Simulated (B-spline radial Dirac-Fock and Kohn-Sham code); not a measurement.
Model: Dirac-Fock energy differences between relaxed states, corrected for Breit and QED terms. Program: a B-spline atomic structure program. The model has no electron correlation.

Q: An atom or ion in its tabulated ground configuration has these computed binding energies (the last is its least bound level). Which is it?

```csv
level,binding energy (eV)
M2,4693.5
N2,1151.9
N3,960.7
N6,347.3
O4,114.8
P1,70.47
P3,43.86
```

A: Ac³⁺: Z = 89 with 86 electrons, [Xe] 4f14 5d10 6s2 6p6.

Q: Identify the element and charge state from the binding energies below (tabulated ground configuration; the least bound level is included).

```tsv
level	binding energy (eV)
K	4167.8
L1	562.3
L2	473.1
L3	469.5
M1	145.6
M2,3	125.0
```

A: Ca⁶⁺: Z = 20 with 14 electrons, [Ne] 3s2 3p2. The hydrogen-like estimate √(E/Ry) = 17.5 for the K level lies 2.5 below Z; the outermost level, at 125.0 eV, fixes the charge.

Q: Identify the element and charge state from the binding energies below (tabulated ground configuration; the least bound level is included).

```csv
level,binding energy (eV)
1s,178701.7
2p3/2,30518.7
3s,14536.6
3p1/2,14073.2
3p3/2,11865.3
4s,7140.5
4p,6431.9
```

A: Hs⁷⁷⁺: Z = 108 with 31 electrons, [Ar] 3d10 4s2 4p1. The hydrogen-like estimate √(E/Ry) = 114.6 for the K level lies 6.6 above Z (screening lowers it, relativity raises it); the outermost level, at 6431.9 eV, fixes the charge.

Q: Identify the element and charge state from the binding energies below (tabulated ground configuration; the least bound level is included).

| level | binding energy (eV) |
| --- | --- |
| 1s | 45785.0 |
| 2s | 10972.1 |
| 2p | 10509.9 |

A: Ce⁵³⁺: Z = 58 with 5 electrons, [He] 2s2 2p1. The hydrogen-like estimate √(E/Ry) = 58.0 for the K level lies 0.0 above Z (screening lowers it, relativity raises it); the outermost level, at 10509.9 eV, fixes the charge.

Q: An atom or ion in its tabulated ground configuration has these computed binding energies (the last is its least bound level). Which is it?

| level | binding energy (eV) |
| --- | --- |
| 1s | 46365.1 |
| 2s | 10684.3 |
| 2p | 10079.2 |

A: Pr⁵¹⁺: Z = 59 with 8 electrons, [He] 2s2 2p4. The hydrogen-like estimate √(E/Ry) = 58.4 for the K level lies 0.6 below Z (screening lowers it, relativity raises it); the outermost level, at 10079.2 eV, fixes the charge.
